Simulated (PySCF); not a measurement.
Stationary points of [CH4]+ at multiplicity 2, optimised with PBE-D3(BJ)/def2-SVP, unrestricted, density fitting as run in PySCF 2.14.0. Energies in kcal/mol relative to structure 1; the second column of energies is the same functional in def2-TZVP, the last three are frozen-core wavefunction results in def2-TZVP, all at the same geometries.

Structure 1:

```xyz
5

C     -0.0001     0.0000    -0.0001
H      0.1584     0.2746     1.0928
H      1.0832    -0.2746    -0.2147
H     -0.7793     0.8008    -0.2151
H     -0.4623    -0.8010    -0.6631
```
Charge +1, spin multiplicity 2.

Structure 2:

```xyz
5

C      0.0000     0.0000     0.0000
H      1.1323     0.0000     0.0000
H      0.0000     1.1323     0.0000
H     -1.1323     0.0000     0.0000
H      0.0000    -1.1323     0.0000
```
Charge +1, spin multiplicity 2.

Structure 3:

```xyz
5

C      0.0000     0.0000     0.2043
H      1.1059     0.0000    -0.0538
H      0.0000     1.1059    -0.0538
H     -1.1059     0.0000    -0.0538
H      0.0000    -1.1059    -0.0538
```
Charge +1, spin multiplicity 2.

```json
[
 {"structure": "1 four-coordinate with largest angles of 142° and 142°", "point group": "D2d", "nature": "minimum", "def2-SVP": "0.0", "def2-TZVP": "0.0", "HF": "0.0", "CCSD": "0.0", "CCSD(T)": "0.0"},
 {"structure": "2 square planar", "point group": "D4h", "nature": "saddle of order 4, 1617i, 405i, 393i, 393i cm⁻¹", "def2-SVP": "18.3", "def2-TZVP": "18.6", "HF": "23.8", "CCSD": "21.0", "CCSD(T)": "20.6"},
 {"structure": "3 four-coordinate with largest angles of 154° and 154°", "point group": "C4v", "nature": "saddle of order 3, 1208i, 376i, 376i cm⁻¹", "def2-SVP": "17.7", "def2-TZVP": "17.9", "HF": "21.3", "CCSD": "19.5", "CCSD(T)": "19.2"}
]
```

The coupled-cluster values rest on UHF, with <S²> up to 0.76.
